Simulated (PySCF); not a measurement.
PySCF input file for Al(All)(H)2 (C₃H₇Al), SMILES C(=C)[CH2][AlH2], HF/def2-TZVP. Geometry optimised at B3LYP-D3(BJ)/def2-SVP. The structure was generated by enumeration; whether it is a known compound was not checked. One conformer was computed; it need not be the lowest.

```python
import numpy as np
from pyscf import gto, scf, dft, lo
from pyscf.data import radii
from pyscf.prop.polarizability import rks as pol

mol = gto.M(
    atom='''
    Al    0.67516395    0.43545423    0.90293268
    C    -0.19742583   -1.26776543    0.24490995
    C    -0.89905176   -0.25640437   -0.55134931
    C    -0.31806073    0.57204974   -1.47108118
    H    -0.83336145   -1.89010158    0.88133643
    H     0.56868906   -1.84410665   -0.29150788
    H    -1.90994834    0.01207840   -0.21556951
    H     0.66852176    0.35790013   -1.89463682
    H    -0.87386294    1.40711349   -1.90244167
    H    -0.06771199    1.36000527    1.94746382
    H     2.15777239    0.64892615    0.40235386
    ''',
    basis='def2-TZVP',
    charge=0,
    spin=0,
    max_memory=1600,
    verbose=4,
)
mf = scf.RHF(mol).density_fit(auxbasis='def2-universal-jkfit')
mf.conv_tol = 1e-10
mf.max_cycle = 100
mf.kernel()
mf.analyze()

# [left out here: the lines that compute and print the populations, bond orders and multipoles]
```

Log of the run:

```
PySCF version 2.14.0

[INPUT] verbose = 4
[INPUT] num. atoms = 11
[INPUT] num. electrons = 38
[INPUT] charge = 0
[INPUT] spin (= nelec alpha-beta = 2S) = 0
[INPUT] symmetry False subgroup None
[INPUT] Mole.unit = angstrom
[INPUT] Symbol           X                Y                Z      unit          X                Y                Z       unit  Magmom
[INPUT]  1 Al     0.675163950000   0.435454230000   0.902932680000 AA    1.275874954680   0.822889234483   1.706295474120 Bohr   0.0
[INPUT]  2 C     -0.197425830000  -1.267765430000   0.244909950000 AA   -0.373080748615  -2.395729452891   0.462812730681 Bohr   0.0
[INPUT]  3 C     -0.899051760000  -0.256404370000  -0.551349310000 AA   -1.698961598208  -0.484534036442  -1.041899194868 Bohr   0.0
[INPUT]  4 C     -0.318060730000   0.572049740000  -1.471081180000 AA   -0.601047670679   1.081017338229  -2.779940537202 Bohr   0.0
[INPUT]  5 H     -0.833361450000  -1.890101580000   0.881336430000 AA   -1.574824903270  -3.571774333808   1.665484476302 Bohr   0.0
[INPUT]  6 H      0.568689060000  -1.844106650000  -0.291507880000 AA    1.074666573436  -3.484856512989  -0.550870056353 Bohr   0.0
[INPUT]  7 H     -1.909948340000   0.012078400000  -0.215569510000 AA   -3.609279274668   0.022824868023  -0.407367334707 Bohr   0.0
[INPUT]  8 H      0.668521760000   0.357900130000  -1.894636820000 AA    1.263323034712   0.676333225646  -3.580344695317 Bohr   0.0
[INPUT]  9 H     -0.873862940000   1.407113490000  -1.902441670000 AA   -1.651361627007   2.659059122281  -3.595093724260 Bohr   0.0
[INPUT] 10 H     -0.067711990000   1.360005270000   1.947463820000 AA   -0.127957116449   2.570037488265   3.680173257299 Bohr   0.0
[INPUT] 11 H      2.157772390000   0.648926150000   0.402353860000 AA    4.077598856248   1.226292698568   0.760338600562 Bohr   0.0

nuclear repulsion = 146.99592254946
number of shells = 74
number of NR pGTOs = 257
number of NR cGTOs = 172
basis = def2-TZVP
ecp = {}


[settings echo left out]
init E= -360.029899797467
  HOMO = -0.215413301210816  LUMO = 0.0295280402655003  gap/eV = 6.66519
cycle= 1 E= -359.554674575236  delta_E= 0.475  |g|= 0.338  |ddm|= 2.27
  HOMO = -0.347613217336423  LUMO = 0.0759410031715431  gap/eV = 11.52550
cycle= 2 E= -359.600328949284  delta_E= -0.0457  |g|= 0.106  |ddm|= 0.412
  HOMO = -0.326512156021174  LUMO = 0.0861693685322109  gap/eV = 11.22964
cycle= 3 E= -359.604519479372  delta_E= -0.00419  |g|= 0.0473  |ddm|= 0.146
  HOMO = -0.333679752620242  LUMO = 0.0865736359814271  gap/eV = 11.43568
cycle= 4 E= -359.605223667264  delta_E= -0.000704  |g|= 0.0063  |ddm|= 0.0509
  HOMO = -0.334367803143337  LUMO = 0.0863692197463735  gap/eV = 11.44884
cycle= 5 E= -359.605249832324  delta_E= -2.62e-05  |g|= 0.00261  |ddm|= 0.011
  HOMO = -0.334597349080493  LUMO = 0.0864370978493376  gap/eV = 11.45693
cycle= 6 E= -359.605254789636  delta_E= -4.96e-06  |g|= 0.00106  |ddm|= 0.00475
  HOMO = -0.334721870071888  LUMO = 0.0864639188305709  gap/eV = 11.46105
cycle= 7 E= -359.605255681645  delta_E= -8.92e-07  |g|= 0.000317  |ddm|= 0.00224
  HOMO = -0.334757484735466  LUMO = 0.0864632763536797  gap/eV = 11.46200
cycle= 8 E= -359.605255765361  delta_E= -8.37e-08  |g|= 8.22e-05  |ddm|= 0.000712
  HOMO = -0.334754893101554  LUMO = 0.0864663834758659  gap/eV = 11.46201
cycle= 9 E= -359.605255771093  delta_E= -5.73e-09  |g|= 2.52e-05  |ddm|= 0.000219
  HOMO = -0.33475867858936  LUMO = 0.0864647815645156  gap/eV = 11.46207
cycle= 10 E= -359.6052557717  delta_E= -6.07e-10  |g|= 1.01e-05  |ddm|= 7.36e-05
  HOMO = -0.334757348642448  LUMO = 0.0864652675581183  gap/eV = 11.46205
cycle= 11 E= -359.605255771795  delta_E= -9.52e-11  |g|= 3.38e-06  |ddm|= 2.84e-05
  HOMO = -0.334757608056329  LUMO = 0.0864653185436346  gap/eV = 11.46206
Extra cycle  E= -359.605255771804  delta_E= -9.55e-12  |g|= 1.56e-06  |ddm|= 6.11e-06
converged SCF energy = -359.605255771804
**** SCF Summaries ****
Total Energy =                        -359.605255771804309
Nuclear Repulsion Energy =             146.995922549459721
One-electron Energy =                 -786.210175798117916
Two-electron Energy =                  279.608997476853858
Two-electron Coulomb Energy =          315.806443073936350
DFT Exchange-Correlation Energy =      -36.197445597082492
HOMO-LUMO gap [eV] =                    11.462059656185724
**** MO energy ****
MO #1   energy= -58.4542688821265  occ= 2
MO #2   energy= -11.2790958008749  occ= 2
MO #3   energy= -11.2466272150259  occ= 2
MO #4   energy= -11.2120718780763  occ= 2
MO #5   energy= -4.87005238019114  occ= 2
MO #6   energy= -3.18576187974037  occ= 2
MO #7   energy= -3.18375838417337  occ= 2
MO #8   energy= -3.18332700828498  occ= 2
MO #9   energy= -1.09713733646534  occ= 2
MO #10  energy= -0.92963941983577  occ= 2
MO #11  energy= -0.771049254371999 occ= 2
MO #12  energy= -0.66418383884119  occ= 2
MO #13  energy= -0.603885909019912 occ= 2
MO #14  energy= -0.564792031956074 occ= 2
MO #15  energy= -0.537771314455257 occ= 2
[...]
pop of  0 Al 2s           1.99965
pop of  0 Al 3s           0.85176
pop of  0 Al 4s           0.00238
pop of  0 Al 5s           0.00010
pop of  0 Al 2px          1.99999
pop of  0 Al 2py          1.99999
pop of  0 Al 2pz          1.99998
pop of  0 Al 3px          0.60365
pop of  0 Al 3py          0.51382
pop of  0 Al 3pz          0.39514
pop of  0 Al 4px          0.00626
pop of  0 Al 4py          0.00463
pop of  0 Al 4pz          0.00346
pop of  0 Al 5px          0.00075
pop of  0 Al 5py          0.00050
pop of  0 Al 5pz          0.00047
pop of  0 Al 6px          0.00015
pop of  0 Al 6py          0.00017
pop of  0 Al 6pz          0.00013
pop of  0 Al 3dxy         0.00733
pop of  0 Al 3dyz         0.00467
pop of  0 Al 3dz^2        0.00592
pop of  0 Al 3dxz         0.00642
pop of  0 Al 3dx2-y2      0.00804
pop of  0 Al 4dxy         0.00056
pop of  0 Al 4dyz         0.00067
pop of  0 Al 4dz^2        0.00076
pop of  0 Al 4dxz         0.00075
pop of  0 Al 4dx2-y2      0.00093
pop of  0 Al 4f-3         0.00019
pop of  0 Al 4f-2         0.00021
pop of  0 Al 4f-1         0.00019
pop of  0 Al 4f+0         0.00008
pop of  0 Al 4f+1         0.00034
pop of  0 Al 4f+2         0.00029
pop of  0 Al 4f+3         0.00026
pop of  1 C 1s            1.99999
pop of  1 C 2s            1.03292
pop of  1 C 3s            0.00134
pop of  1 C 4s            0.00281
pop of  1 C 5s            0.00025
pop of  1 C 2px           1.13677
pop of  1 C 2py           1.11987
pop of  1 C 2pz           1.16523
pop of  1 C 3px           0.00326
pop of  1 C 3py           0.00407
pop of  1 C 3pz           0.00357
pop of  1 C 4px           0.00068
pop of  1 C 4py           0.00089
pop of  1 C 4pz           0.00062
pop of  1 C 3dxy          0.00127
pop of  1 C 3dyz          0.00183
pop of  1 C 3dz^2         0.00078
pop of  1 C 3dxz          0.00230
pop of  1 C 3dx2-y2       0.00205
pop of  1 C 4dxy          0.00058
pop of  1 C 4dyz          0.00045
pop of  1 C 4dz^2         0.00025
pop of  1 C 4dxz          0.00025
pop of  1 C 4dx2-y2       0.00021
pop of  1 C 4f-3          0.00022
pop of  1 C 4f-2          0.00130
pop of  1 C 4f-1          0.00016
pop of  1 C 4f+0          0.00011
pop of  1 C 4f+1          0.00007
pop of  1 C 4f+2          0.00007
pop of  1 C 4f+3          0.00007
pop of  2 C 1s            1.99999
pop of  2 C 2s            0.99800
pop of  2 C 3s            0.00197
pop of  2 C 4s            0.00056
pop of  2 C 5s            0.00011
pop of  2 C 2px           1.04719
pop of  2 C 2py           0.98426
pop of  2 C 2pz           0.96297
pop of  2 C 3px           0.00303
pop of  2 C 3py           0.00294
pop of  2 C 3pz           0.00382
pop of  2 C 4px           0.00065
pop of  2 C 4py           0.00028
pop of  2 C 4pz           0.00035
pop of  2 C 3dxy          0.00393
pop of  2 C 3dyz          0.00181
pop of  2 C 3dz^2         0.00299
pop of  2 C 3dxz          0.00354
pop of  2 C 3dx2-y2       0.00162
pop of  2 C 4dxy          0.00019
pop of  2 C 4dyz          0.00035
pop of  2 C 4dz^2         0.00018
pop of  2 C 4dxz          0.00032
pop of  2 C 4dx2-y2       0.00046
pop of  2 C 4f-3          0.00017
pop of  2 C 4f-2          0.00041
pop of  2 C 4f-1          0.00030
pop of  2 C 4f+0          0.00022
pop of  2 C 4f+1          0.00021
pop of  2 C 4f+2          0.00039
pop of  2 C 4f+3          0.00038
pop of  3 C 1s            1.99999
pop of  3 C 2s            1.01966
pop of  3 C 3s            0.00226
pop of  3 C 4s            0.00096
pop of  3 C 5s            0.00013
pop of  3 C 2px           1.09389
pop of  3 C 2py           1.08473
pop of  3 C 2pz           1.05440
pop of  3 C 3px           0.00446
pop of  3 C 3py           0.00543
pop of  3 C 3pz           0.00714
pop of  3 C 4px           0.00053
pop of  3 C 4py           0.00039
pop of  3 C 4pz           0.00037
pop of  3 C 3dxy          0.00275
pop of  3 C 3dyz          0.00210
pop of  3 C 3dz^2         0.00319
pop of  3 C 3dxz          0.00073
pop of  3 C 3dx2-y2       0.00140
pop of  3 C 4dxy          0.00015
pop of  3 C 4dyz          0.00017
pop of  3 C 4dz^2         0.00005
pop of  3 C 4dxz          0.00036
pop of  3 C 4dx2-y2       0.00031
pop of  3 C 4f-3          0.00008
pop of  3 C 4f-2          0.00061
pop of  3 C 4f-1          0.00019
pop of  3 C 4f+0          0.00031
pop of  3 C 4f+1          0.00006
pop of  3 C 4f+2          0.00036
pop of  3 C 4f+3          0.00052
pop of  4 H 1s            0.88238
pop of  4 H 2s            0.00424
pop of  4 H 3s            0.00181
pop of  4 H 2px           0.00032
pop of  4 H 2py           0.00049
pop of  4 H 2pz           0.00057
pop of  5 H 1s            0.87803
pop of  5 H 2s            0.00424
pop of  5 H 3s            0.00177
pop of  5 H 2px           0.00063
pop of  5 H 2py           0.00056
pop of  5 H 2pz           0.00029
pop of  6 H 1s            0.86913
pop of  6 H 2s            0.00537
pop of  6 H 3s            0.00230
pop of  6 H 2px           0.00124
pop of  6 H 2py           0.00019
pop of  6 H 2pz           0.00021
pop of  7 H 1s            0.86959
pop of  7 H 2s            0.00506
pop of  7 H 3s            0.00208
pop of  7 H 2px           0.00109
pop of  7 H 2py           0.00015
pop of  7 H 2pz           0.00044
pop of  8 H 1s            0.87070
pop of  8 H 2s            0.00561
pop of  8 H 3s            0.00216
pop of  8 H 2px           0.00038
pop of  8 H 2py           0.00086
pop of  8 H 2pz           0.00034
pop of  9 H 1s            1.18199
pop of  9 H 2s            0.00043
pop of  9 H 3s            0.00144
pop of  9 H 2px           0.00089
pop of  9 H 2py           0.00128
pop of  9 H 2pz           0.00156
pop of  10 H 1s           1.17866
pop of  10 H 2s           0.00041
pop of  10 H 3s           0.00135
pop of  10 H 2px          0.00309
pop of  10 H 2py          0.00015
pop of  10 H 2pz          0.00042
 [note: PySCF takes these on meta-Lowdin orbitals]
 ** Mulliken atomic charges  **
charge of    0Al =      0.57945
charge of    1C =     -0.48424
charge of    2C =     -0.02359
charge of    3C =     -0.28770
charge of    4H =      0.11018
charge of    5H =      0.11448
charge of    6H =      0.12156
charge of    7H =      0.12160
charge of    8H =      0.11996
charge of    9H =     -0.18759
charge of   10H =     -0.18409
Dipole moment(X, Y, Z, Debye): -1.01181, -0.60046, -0.77998
Mulliken charges [ 0.4853 -0.4992 -0.058  -0.3419  0.1328  0.1341  0.1354  0.1618  0.1467
 -0.1523 -0.1448] spin [0. 0. 0. 0. 0. 0. 0. 0. 0. 0. 0.]
lowdin charges [ 0.2384 -0.3289 -0.1665 -0.1928  0.1314  0.1467  0.1588  0.1394  0.126
 -0.1298 -0.1226] spin [0. 0. 0. 0. 0. 0. 0. 0. 0. 0. 0.]
meta_lowdin charges [ 0.5794 -0.4842 -0.0236 -0.2877  0.1102  0.1145  0.1216  0.1216  0.12
 -0.1876 -0.1841] spin [0. 0. 0. 0. 0. 0. 0. 0. 0. 0. 0.]
IAO charges [ 0.7999 -0.601  -0.0731 -0.3576  0.1391  0.1419  0.1521  0.1493  0.1498
 -0.2523 -0.248 ] spin [0. 0. 0. 0. 0. 0. 0. 0. 0. 0. 0.]
bond order Al1-C2: Mayer 0.772, Wiberg (Lowdin) 0.903
bond order Al1-C3: Mayer 0.224, Wiberg (Lowdin) 0.473
bond order C2-C3: Mayer 0.998, Wiberg (Lowdin) 1.375
bond order Al1-C4: Mayer 0.238, Wiberg (Lowdin) 0.370
bond order C2-C4: Mayer 0.038, Wiberg (Lowdin) 0.223
bond order C3-C4: Mayer 1.668, Wiberg (Lowdin) 1.884
bond order C2-H5: Mayer 0.972, Wiberg (Lowdin) 0.871
bond order C2-H6: Mayer 0.957, Wiberg (Lowdin) 0.841
bond order C3-H7: Mayer 0.967, Wiberg (Lowdin) 0.810
bond order C4-H8: Mayer 0.961, Wiberg (Lowdin) 0.868
bond order C3-H9: Mayer -0.014, Wiberg (Lowdin) 0.106
bond order C4-H9: Mayer 0.977, Wiberg (Lowdin) 0.894
bond order Al1-H10: Mayer 0.960, Wiberg (Lowdin) 0.939
bond order Al1-H11: Mayer 0.956, Wiberg (Lowdin) 0.926
dipole / D [-1.0118 -0.6005 -0.78  ] traceless quadrupole (Buckingham) / D A [[ 0.0603 -2.1498  0.3905]
 [-2.1498 -0.5953 -5.3558]
 [ 0.3905 -5.3558  0.5351]]
ESP charges [ 0.7339 -0.6575  0.2358 -0.6974  0.164   0.1862  0.107   0.2697  0.2298
 -0.2898 -0.2817]
Isotropic polarizability 62.613001278
Polarizability anisotropy 9.00386428563
 [note: PySCF takes this from the diagonal elements only; the tensor is not diagonal in these axes, so the true anisotropy is larger]
```

Self-consistency was reached.

Cost: around 11 core-seconds (rough).
